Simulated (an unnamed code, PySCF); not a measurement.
Stretching the B1–H2 bond in BH2I (SMILES BI) (multiplicity 1 held, fragments rigid). Energies count from the point at 1.183 Å.
Geometry at that point (charge 0, multiplicity 1):
```xyz
4

B     -1.007    -1.528     0.263
H     -0.625    -2.305     1.069
H     -1.987    -1.659    -0.386
I      0.144     0.219    -0.038
```

Restricted levels (R-, RO-) in cc, def2 and unpolarised 6-31G sets keep to the state of the molecule at rest. Unrestricted levels (U-) break spin symmetry where that is lower. Active spaces are followed from a long bond inwards. Curves can end on different states.

Frozen-core correlation. Filled d and f shells under p-block atoms count as core. Rows in 3-21G carry no dispersion term and start afresh at each structure; the Pople sets are all-electron and without relativity.

Codes used: unnamed code (Gaussian basis) for Hartree–Fock, density functionals and correlated methods; PySCF for 3-21G rows. Each number belongs to the level named beside it. In def2 rows elements past Kr take small-core potentials, without spin–orbit coupling.

| level | energy at R = 3.784 Å (kJ/mol) |
|---|---|
| R-HF/3-21G | 779.4 |
| R-r2SCAN/def2-TZVPP | 565.7 |
| U-r2SCAN/def2-TZVPP | 431.7 |
| R-wB97X-V/def2-TZVPP | ? |
| R-CCSD(T)/def2-TZVPP | 410.7 |
| CASSCF(2,2)/def2-TZVPP | 404.8 |
| SC-NEVPT2 on CASSCF(2,2)/def2-TZVPP | 438.2 |
| FIC-MRCISD on CASSCF(2,2)/def2-TZVPP | 445.7 |
| FIC-MRCISD+Q on CASSCF(2,2)/def2-TZVPP | 449.3 |

Restricted coupled cluster breaks down on a bond stretched this far, where its curve can end too high or turn over: the R-CCSD(T) value of 410.7 kJ/mol, below the 449.3 of FIC-MRCISD+Q, reflects that failure of the method and is not the bond's true energy.

Problem. Fill in the missing entries.

Solution. 
- R-wB97X-V/def2-TZVPP, energy at R = 3.784 Å (kJ/mol): 667.8

Doubts at one or more of the structures used: a restricted determinant that unrestricted orbitals would lower (R-HF/3-21G, R-r2SCAN/def2-TZVPP, R-wB97X-V/def2-TZVPP, R-CCSD(T)/def2-TZVPP); a spin-contaminated determinant (U-r2SCAN/def2-TZVPP); other coupled-cluster roots lie near (R-CCSD(T)/def2-TZVPP); T1 above 0.05 (R-CCSD(T)/def2-TZVPP).

The unnamed code is a first-principles code.
